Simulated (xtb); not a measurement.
A geometry relaxed with GFN2-xTB run with xtb 6.7.1, charge 0, multiplicity 1:

```xyz
7

O      0.0738     1.6526     0.0287
In     0.2219    -0.2955     0.0433
O      2.0365    -0.8629     0.4259
S     -1.6590    -1.7375    -0.3644
H     -0.7776     2.0318    -0.1768
H      2.5879    -0.0879     0.5475
H     -2.4835    -0.7007    -0.5042
```

Write the SMILES and the bond lengths and angles.

`[OH][In]([OH])[SH]`
Bonded distances (Å): O1–In2 1.954, O1–H5 0.954, In2–O3 1.939, In2–S4 2.405, O3–H6 0.959, S4–H7 1.332. Bond angles (°): In2–O1–H5 117.7, O1–In2–O3 111.4, O1–In2–S4 122.5, O3–In2–S4 126.1, In2–O3–H6 109.1, In2–S4–H7 92.0.
